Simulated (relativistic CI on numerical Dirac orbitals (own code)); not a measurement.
# What each ingredient does to the levels of No XX

Base calculation: Dirac-Coulomb-Breit CI, separate exchange-only KLI orbitals for each configuration, model QED (radiative potential, 1s self-energy scaled to tabulated hydrogen-like ionisation energies), unscaled Slater integrals.

Configuration list (outside the closed core [Xe] 4f14 5d10): 5f³6s², 5f⁵, 5f⁴6s, 5f²6s²6p, 5f³6s6p, 5f²6s6p², 5f²6s²5g, 5f6s²6p6d, 5f²6s²6d, 5f²6s²7s, 5f6s²6p², 6s²6p³, 5f6s6p³, 6s²5g6p², 6s²6p²6d, 6s²6p²7s. Double excitations out of closed p, d and f shells are left out; levels of such configurations are missing from the list, as are those of other unlisted configurations, and high levels can miss mixing partners.

Variants: (1) P86 correlation estimate; (2) configuration mixing switched off. Shifts of the energy above 5f³6s² ⁴I°9/2, in cm⁻¹, for the lowest level and the first level of each name with at least 55 % of one term (blank where a level changes its place among those of its configuration and J or its character, or is not in the variant):

| Level | Base | Δ(1) | Δ(2) |
| --- | --- | --- | --- |
| 5f³6s² ⁴I°9/2 | 0.0 | 0.0 | 0.0 |
| 5f³6s² ⁴I°11/2 | 23438.2 | -14.5 | -301.9 |
| 5f³6s² ⁴I°13/2 | 39266.8 | -10.6 | -171.5 |
| 5f³6s² ⁴F°5/2 | 43693.3 | +49.6 | +699.4 |
| 5f³6s² ⁴G°7/2 | 53555.0 | +1.3 | +96.8 |
| 5f³6s² ²K°13/2 | 61167.8 | +22.6 | +485.4 |
| 5f³6s² ⁴G°9/2 | 70899.5 | +9.6 | +129.0 |
| 5f³6s² ⁴D°7/2 | 90102.7 | +82.3 | +1053.6 |
| 5f³6s² ²I°13/2 | 91041.2 | +98.5 | +1436.0 |
| 5f³6s² ²L°17/2 | 96080.1 | -26.0 | -429.2 |
| 5f³6s² ²F°7/2 | 117544.5 | +511.6 | +1398.3 |
| 5f⁴6s ⁶I7/2 | 159894.1 | -4036.0 | -369.6 |

At this charge transitions that keep the count of f electrons are usually good to a few per cent. Terms inside the open d or f shell come out 10 to 20 % too wide with unscaled integrals. Levels that differ in their count of f electrons can be misplaced by several ten thousand cm⁻¹, since the correlation energy of f electrons is missing or only estimated; rates across such gaps can be off by orders of magnitude.

Ionisation energy from one configuration of each of the two ions, the ground ones as tabulated or assumed: base 402.578 eV; P86 correlation estimate 404.493 eV. The NIST ASD value (theoretical) is 422 ± 21 eV.

LS names give the leading component of a level, which can be under half, so a name can repeat, a term be missing and a line seem to break the LS rules.

Timing: 3 timed runs behind this took 1.6 to 1.7 s of wall time each, on one thread of Intel Xeon 6975P-C (Granite Rapids). The hosts were shared, so the times are rough.
